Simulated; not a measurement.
Reaction (ligand exchange at a B–C bond): `BC1=CB1` + `CCN[SiH3]` → `BN([SiH3])CC` + `B1C=C1`

Calculated with an electronic-structure code (gas phase, PBE0-D4/def2-TZVP geometries, no zero-point term in ΔE). CCSD(T)/CBS adds triple-zeta CCSD(T) − MP2 to the extrapolated MP2 energy (def2 sets, frozen cores). This one scheme is used for every species. DFT in def2-TZVPP. Each species was taken in one conformer, which may not be the lowest.

```json
{"level": "revPBE-D4", "ΔE (kcal/mol)": "-17.9", "difference from CCSD(T)/CBS": "4.1"}
{"level": "B97M-V", "ΔE (kcal/mol)": "-19.1", "difference from CCSD(T)/CBS": "2.9"}
{"level": "PBE0-D4", "ΔE (kcal/mol)": "-19.3", "difference from CCSD(T)/CBS": "2.7"}
{"level": "r2SCANh-D4", "ΔE (kcal/mol)": "-18.9", "difference from CCSD(T)/CBS": "3.1"}
{"level": "BHLYP-D4", "ΔE (kcal/mol)": "-24.1", "difference from CCSD(T)/CBS": "-2.1"}
{"level": "PBE", "ΔE (kcal/mol)": "-16.6", "difference from CCSD(T)/CBS": "5.4"}
{"level": "revPBE", "ΔE (kcal/mol)": "-16.2", "difference from CCSD(T)/CBS": "5.8"}
{"level": "BLYP", "ΔE (kcal/mol)": "-19.0", "difference from CCSD(T)/CBS": "3.0"}
{"level": "r2SCAN", "ΔE (kcal/mol)": "-18.0", "difference from CCSD(T)/CBS": "4.0"}
{"level": "RPA@PBE/def2-TZVPP", "ΔE (kcal/mol)": "-23.6", "difference from CCSD(T)/CBS": "-1.6"}
{"level": "CCSD/def2-SVP", "ΔE (kcal/mol)": "-26.3", "difference from CCSD(T)/CBS": "-4.3"}
{"level": "CCSD(T)/def2-SVP", "ΔE (kcal/mol)": "-25.7", "difference from CCSD(T)/CBS": "-3.7"}
{"level": "HF/def2-TZVPP", "ΔE (kcal/mol)": "-26.8", "difference from CCSD(T)/CBS": "-4.8"}
{"level": "SCS-MP2/def2-TZVPP", "ΔE (kcal/mol)": "-23.4", "difference from CCSD(T)/CBS": "-1.4"}
{"level": "MP2/def2-QZVPP", "ΔE (kcal/mol)": "-21.7", "difference from CCSD(T)/CBS": "0.3"}
{"level": "HF/CBS(def2)", "ΔE (kcal/mol)": "-26.7", "difference from CCSD(T)/CBS": "-4.7"}
{"level": "CCSD(T)/CBS", "ΔE (kcal/mol)": "-22.0", "difference from CCSD(T)/CBS": "0"}
```

Largest T1 diagnostic among the species: 0.013.

The D4 term adds −1.3 kcal/mol with B3LYP and −0.8 kcal/mol with PBE0; it sums over pairs of atoms, weighted by their polarisabilities, and B3LYP, whose exchange is more repulsive, gets the larger term. In def2-TZVPP, CCSD(T) changes the Hartree–Fock value by +4.1 kcal/mol (the triples alone add +0.8 kcal/mol) and MP2 changes it by +4.7 kcal/mol. From BLYP to BHLYP (50 % exact exchange), in def2-TZVPP and without D4, ΔE moves by −4.0 kcal/mol.

B3LYP here is the variant with VWN-RPA as its local correlation; programs differ in this.

CCSD(T)/CBS has its own doubt, a few kJ/mol and more with outer-core shells, so smaller differences from it don't rank the levels.

Wall-clock times of runs on species here (6 to 15 atoms): revPBE-D4/def2-TZVPP single point (4 runs), 0.7 to 9.1 s each on 2 to 4 threads; BHLYP-D4/def2-TZVPP single point (4 runs), 0.9 to 11 s each on 2 to 4 threads; r2SCANh-D4/def2-TZVPP single point (4 runs), 1.6 to 12 s each on 2 to 4 threads; PBE0-D4/def2-TZVP relaxation (4 runs), 4.5 s to 1.7 min each on 2 to 4 threads; CCSD(T)/def2-TZVPP single point (4 runs), 2.7 s to 24 min each on 2 to 4 threads; CCSD(T)/def2-QZVPP single point, 4.5 min on 2 threads. They ran on various AMD EPYC and Arm Neoverse processors. The hosts were shared with other jobs. The program was a development build.
